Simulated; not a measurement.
Program: an electronic-structure code.

Input file:

```yaml
crystal:
  periodic: [false, false, false]
  atoms:
    - { symbol: Si, position_ang: [-1.767103, -0.171379, 0.310873] }
    - { symbol: "N", position_ang: [-0.184134, 0.671999, 0.035712] }
    - { symbol: C, position_ang: [0.923512, 0.354434, 0.960486] }
    - { symbol: C, position_ang: [1.812051, -0.078442, 0.022085] }
    - { symbol: C, position_ang: [0.751499, 0.083746, -1.078379] }
    - { symbol: H, position_ang: [-2.300546, 0.334896, 1.565722] }
    - { symbol: H, position_ang: [-1.650137, -1.627078, 0.384006] }
    - { symbol: H, position_ang: [-2.63956, 0.178611, -0.799746] }
    - { symbol: H, position_ang: [0.924254, 0.538596, 2.050689] }
    - { symbol: H, position_ang: [2.885268, -0.308307, -0.003779] }
    - { symbol: H, position_ang: [0.961721, 0.824465, -1.883089] }
    - { symbol: H, position_ang: [0.360274, -0.856741, -1.53078] }
basis:
  gaussian: { orbitals: STO-3G }
hamiltonian:
  xc: pbe
  dispersion: d4
md:
  timestep: 0.25
  n_steps: 25
  ensemble: nvt_nose_hoover
  temperature: 700.0
  initial_velocities: maxwell_boltzmann
  seed: 814103
  masses: [{ species: Si, mass: 0.0 }]
scf:
  lower_state_search: "off"
```

Command:

```bash
$ dft run input.yaml --threads 1 --pin off --max-ram 2048MiB --backend cpu --events-out ev --progress --plain --runs-dir out
```

Q: Does this input run?

A: The input was rejected before any iteration.

```
Error: invalid value for `md.masses[].mass`: must be finite and > 0; got 0 u
```

The PBE-D4/STO-3G dynamics run behind this (12 atoms in its input) lasted 0.01 s of wall time on one thread of Arm Neoverse V1. The host was shared, so the time is rough. The program was a development build.
